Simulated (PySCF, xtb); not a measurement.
Ga(H)2(OH)(OH2) (GaH₅O₂), SMILES O.[OH][GaH2] (of its parts, which are bonded in the computed structure), neutral, multiplicity 1.

GFN2-xTB in xtb at its own geometry gives an orbital gap of 7.06 eV and a dipole moment of 4.25 D.

Geometry optimised at B3LYP-D3(BJ)/def2-SVP.

**Question.** What does HF/def2-TZVPD (PySCF) give? (Estimate from the structure and the level; the computed values follow.)

**Answer.** gap 12.62 eV (levels -11.30 and 1.32 eV), dipole 1.44 D.
